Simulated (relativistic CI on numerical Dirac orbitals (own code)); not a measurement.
# Lr15+: sensitivity of the levels to the model

Base calculation: Dirac-Coulomb-Breit CI, orbitals from a KLI potential per configuration, QED by a radiative potential, unscaled Slater integrals.

Configuration list (outside the closed core [Kr] 4d10 4f14 5p6 5d10): 5s2.5f8.6s2, 5s2.5f10, 5s2.5f9.6s, 5s2.5f7.6s2.7s, 5s2.5f9.7s, 5s2.5f6.6s2.7s2, 5s2.5f8.7s2, 5s.5f10.6s. The list is cut by size and lacks configurations that can hold low levels.

Variants: (1) only the first 3 configurations. Shifts of the energy above 5s2.5f8.6s2 7F_6, in cm⁻¹, for the lowest level and the first level of each name with at least 55 % of one term (blank where a level changes its place among those of its configuration and J or its character, or is not in the variant):

```
            Level     Base  Δ(1)
 5s2.5f8.6s2 7F_6      0.0   0.0
 5s2.5f8.6s2 7F_5  12468.1  -2.0
 5s2.5f8.6s2 7F_3  17727.2  -0.6
 5s2.5f8.6s2 7F_1  22539.4  +0.7
 5s2.5f8.6s2 7F_0  22544.6  +3.2
5s2.5f8.6s2 5L_10  37821.3  -1.1
 5s2.5f8.6s2 5G_2  48271.4  +0.8
5s2.5f8.6s2 3O_12  70743.0  -4.1
 5s2.5f8.6s2 5D_0  74347.8  +5.6
```

At this charge energies of transitions that change n are usually good to better than 1 %, and those within a shell (Δn = 0) to a few per cent. Terms inside the open d or f shell come out 10 to 20 % too wide with unscaled integrals. Levels and lines within the n = 5 or 6 shells can be off by up to 10 % or somewhat more, and those that change n by about 2 %, since core polarisation is missing.

Ionisation energy from the two ground configurations alone: base 289.123 eV. The NIST ASD value (theoretical) is 322 eV. The gap of more than 2 % comes from missing correlation, or from a tabulated value that is itself an estimate.

LS names give the leading component of a level, which can be under half, so a name can repeat, a term be missing and a line seem to break the LS rules.

Cost: of two timed runs behind this, the shorter took 0.61 s of wall time and the longer 2 s, on one thread (processor not recorded).
